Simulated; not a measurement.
Reactions of `[CH3][AlH][TeH]`.

Program: an electronic-structure code. Geometries: PBE0-D4/def2-TZVP. ΔE: electronic, gas phase. CCSD(T)/CBS adds triple-zeta CCSD(T) − MP2 to the extrapolated MP2 energy (def2 sets, frozen cores). This one scheme is used for every species, atoms too. DFT in def2-TZVPP. Open shells (•) are unrestricted, without spin–orbit coupling. Spin–orbit coupling would lower the free atoms: a little for Al, C; strongly for Te. def2 core potentials past Kr. For Br, Ge, Te outer-core shells are correlated without core-valence functions, so the limit isn't a true one: a few kJ/mol of doubt a bond, and 10 to 20 or more in all where bonds break to atoms. Scalar relativity is left out up to krypton. One conformer a species, not always the lowest. Close contacts that the SMILES don't draw, and that count in the energies: Br···Al 2.67 Å in `[CH3][AlH][SiH2]Br`.

```csv
reaction,PBE0-D4 (kJ/mol)
`[CH3][AlH][TeH]` + `N=C=O` → `[CH3][AlH][N]=C=O` + H₂Te,-18
`[CH3][AlH][TeH]` + `C[SiH3]` → `[SiH3][CH2][AlH][TeH]` + CH₄,-18
`[CH3][AlH][TeH]` + CH₃SH → `[CH3][AlH][S]C` + H₂Te,14
`[CH3][AlH][TeH]` + `C=[C]([SiH3])[GeH3]` → `C=[C]([GeH3])[TeH]` + `[CH3][AlH][SiH3]`,149
`[CH3][AlH][TeH]` + `FC(F)F` → `FC(F)(F)[TeH]` + `[CH3][AlH2]`,198
`[CH3][AlH][TeH]` + `O[SiH2][SiH3]` → `[CH3][AlH][O][SiH2][SiH3]` + H₂Te,-32
`[CH3][AlH][TeH]` + `C#COCC` → `C#C[O][AlH][CH3]` + `CC[TeH]`,-53
`[CH3][AlH][TeH]` → Al• + C• + 5 H• + Te•,2412
`[CH3][AlH][TeH]` + `O[SiH2][SiH2]Br` → `[CH3][AlH][SiH2]Br` + `O[SiH2][TeH]`,45
`[CH3][AlH][TeH]` + `S[Si](Cl)(Cl)Cl` → `[CH3][AlH][SH]` + `Cl[Si](Cl)(Cl)[TeH]`,7
```

(1) Give the CCSD(T)/CBS values in the same order. (An estimate is asked.)

Largest T1 diagnostic: 0.018, for Al•.

## Answers

(1) The calculation gave: -24, -20, 15, 153, 197, -39, -66, 2442, 51, 5 kJ/mol.

Wall times of runs on species here (3 to 14 atoms): PBE0-D4/def2-TZVPP single point (26 runs), 0.25 to 6 s each on 2 to 4 threads; PBE0-D4/def2-TZVP relaxation (26 runs), 0.85 s to 2.1 min each on 2 to 4 threads; CCSD(T)/def2-TZVPP single point (26 runs), 0.55 s to 18 min each on 2 to 4 threads, plus one NVIDIA H100 GPU for one of the runs; PBE0-D4/def2-TZVP vibrational analysis (20 runs), 1.5 s to 4.1 min each on 2 to 4 threads. They ran on various AMD EPYC, Arm Neoverse and Intel Xeon processors (where recorded). Some hosts and some GPUs were shared, and the program was a development build.
